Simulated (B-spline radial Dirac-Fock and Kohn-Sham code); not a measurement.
Z = 84 (polonium), transition energy 50 keV. Model: a Dirac-Hartree-Slater potential of the neutral atom with a Latter tail (no hole, which puts coefficients of high multipoles low close above an edge), finite nucleus with surface currents. Program: a radial B-spline solver. The K shell is not open to conversion at this energy. Subshells that would emit electrons below 1 keV are left out.

Q: A pure transition shows α(L) = 7230, L1/L2 = 0.0253 and L1/L3 = 0.0287. What is its multipolarity?
A. M3
B. M2
C. M4
D. E2
E. E3
F. M1
G. E4
H. E1

A: E. For comparison, α(L), L1/L2, L1/L3 are E1 0.485, 1.29, 1.13; E2 143, 0.0237, 0.0250; E4 171000, 0.0225, 0.0256; M1 12.4, 9.18, 115; M2 533, 12.3, 2.43; M3 25600, 11.0, 0.276; M4 800000, 9.30, 0.0920.

Values without a named source are computed, but for edge energies of neutral atoms, which are taken from tables.
